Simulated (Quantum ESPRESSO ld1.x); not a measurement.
Input (ld1.x (Quantum ESPRESSO 7.5)):

```
 &input
    atom='Pa',
    iswitch=1,
    rel=1,
    lsd=1,
    dft='SLA-VWN',
    config='[He] 2s1',
    verbosity='high',
    prefix='ld1',
    max_out_wfc=37,
    file_charge='ld1.rho',
 /
```

Command: `OMP_NUM_THREADS=1 ld1.x < ld1.in > ld1.out`

Output (excerpt):

```
     Program LD1 v.7.5 starts

     --------------------------- All-electron run ----------------------------

     scalar relativistic calculation

     atomic number is 91.00
     dft =SLA-VWN   lsd =1 sic =0 latt =0  beta=0.20 tr2=1.0E-14
     Exchange-correlation= SLA-VWN
                           (   1   2   0   0   0   0   0)
     mesh =2141 r(mesh) = 100.39782 a.u. xmin = -8.00 dx = 0.00800
     1 Ry =  13.60569312 eV, c = 137.03599908

     n l     nl                  e(Ry)          e(Ha)          e(eV)
     1 0     1S 1( 1.00)   -9235.823585647   -4617.911792823-125659.7814444
     2 0     2S 1( 1.00)   -2344.666617093   -1172.333308546 -31900.8144679
     1 0     1S 2( 1.00)   -9232.858351028   -4616.429175514-125619.4373722
     2 0     2S 2( 0.00)   -2333.856674020   -1166.928337010 -31753.7376998

     final scf error:  5.0E-15 reached in  13 iterations

     Etot =  -21152.917300 Ry,  -10576.458650 Ha, -287800.101445 eV
     Total magnetization:    1.00 Bohr mag.

     Ekin =   28027.947243 Ry,   14013.973622 Ha,  381339.649058 eV
     Encl =  -49425.424761 Ry,  -24712.712380 Ha, -672467.161767 eV
     Eh   =     386.722032 Ry,     193.361016 Ha,    5261.621295 eV
     Exc  =    -142.161815 Ry,     -71.080908 Ha,   -1934.210031 eV
```

Run on one thread of a shared host, so times are rough (Intel(R) Xeon(R) Processor @ 2.60GHz): 0.54 s of CPU time, 0.56 s wall, 13 iterations on 2141 mesh points.
